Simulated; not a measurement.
Several starts with the same atoms were relaxed. [SnI3]−. Multiplicity 1 throughout.

Level of theory: PBE-D3(BJ)/def2-TZVPD with def2 ECPs, restricted.

```csv
,start,first stationary point,final structure,point group,ΔE (kcal/mol)
A,T-shaped,"first-order saddle (C2v; planar with angles of 104°, 104° and 152°; against the end: I–Sn 2.87/3.05 against 2.89 Å; sorted bond angles differing by up to 52°)","same bonds, pyramidal, angles summing to 299°",C3v,0.0
B,trigonal planar,first-order saddle (D3h; trigonal planar; against the end: I–Sn 3.00 against 2.89 Å; sorted bond angles differing by up to 20°),"same bonds, pyramidal, angles summing to 299°",C3v,0.0
C,"pyramidal, angles summing to 284°",minimum,"same bonds, pyramidal, angles summing to 299°",C3v,0.0
```

A symmetric start tends to keep its symmetry and may stop on a saddle point; such points were followed down their imaginary modes. ΔE is the electronic energy of the final structure above the lowest one found. Bonds are judged by distance (1.2 times the sum of covalent radii, 1.32 for bridging hydrogen, 1.5 where pieces are held stiffly; atoms across a flat four-ring of two O, N, S or halogen bridges, and doubly bridged s-block atoms, are not joined). An optimiser finds the nearest stationary point, so a lower structure may exist.
